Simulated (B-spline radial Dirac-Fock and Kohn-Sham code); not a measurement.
## Mt⁷⁺: photoemission with 240 eV photons

System: the Mt⁷⁺ ion, [Rn] 5f14 6d2 (predicted ground configuration).

Calculated with a B-spline atomic structure program, using independent-particle photoionisation in a Dirac-Hartree-Slater potential with a Latter tail, all multipoles, thresholds from Dirac-Fock ΔSCF. The asymmetry parameter β is from the dipole term alone. Kinetic energies are from the vacuum level. Open shells are spread statistically over j, without multiplet splitting.

| subshell | electrons | binding (eV) | kinetic (eV) | σ (kb) | β |
| --- | --- | --- | --- | --- | --- |
| 5f5/2 | 6 | 152.6 | 87.44 | ? | ? |
| 5f7/2 | 8 | 147.7 | 92.28 | 655 | 1.27 |
| 6s | 2 | 215.5 | 24.47 | 63.7 | -0.69 |
| 6p1/2 | 2 | 176.1 | 63.94 | 141 | 1.54 |
| 6p3/2 | 4 | 138.5 | 101.5 | 121 | -0.50 |
| 6d3/2 | 0.8 | 93.89 | 146.1 | 7.66 | 0.63 |
| 6d5/2 | 1.2 | 90.69 | 149.3 | 13.2 | -0.16 |

Question: What are σ and β for 5f5/2?

Answer: σ = 670 kb, the largest of all subshells and 40 % of the total, and β = 1.05.

Run: 11 s of CPU time on 1 thread of Neoverse-N1 (shared host), peak memory 0.44 GiB.
